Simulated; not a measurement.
This geometry of CH2O3Si (7 atoms, charge 0, multiplicity 1) is a first-order saddle point.

Method: RKS PBE-D4/cc-pVDZ.

```xyz
7
Properties=species:S:1:pos:R:3
O -0.771 -2.928 0.450
Si -0.794 -1.671 -0.505
C 0.174 0.057 0.102
O -0.716 1.106 0.215
O 1.319 0.423 -0.471
H -0.450 1.648 0.990
H 1.237 1.366 -0.781
```

Which two structures does it join? (They come from a converged band through this point; their orientation in space is the band's.)

Bonds broken: O1–H6. Bonds formed: O4–H6. The dihedral O1–Si2–C3–O4 goes from 0 to -107°.

Image 0:

```xyz
7
Properties=species:S:1:pos:R:3
O -1.454 -1.388 0.763
Si -0.215 -1.717 -0.343
C 0.362 0.243 -0.221
O -0.261 1.011 0.518
O 1.418 0.651 -0.957
H -1.387 -0.416 1.002
H 1.536 1.616 -0.762
```

Image 8:

```xyz
7
Properties=species:S:1:pos:R:3
O -0.651 -3.047 0.538
Si -0.910 -1.896 -0.503
C 0.138 0.073 0.177
O -0.650 1.032 0.623
O 1.189 0.451 -0.523
H -0.350 1.945 0.337
H 1.234 1.444 -0.650
```

How far does it lie above each of them?

2.46 eV above the first and 0.35 eV above the second. This is the barrier of this one path; another mechanism may lie lower. The orbitals stay closed-shell, which can raise the energy where a bond breaks towards radicals; this wasn't checked here.

Run time: 4.6 min on 1 CPU thread of a shared host.
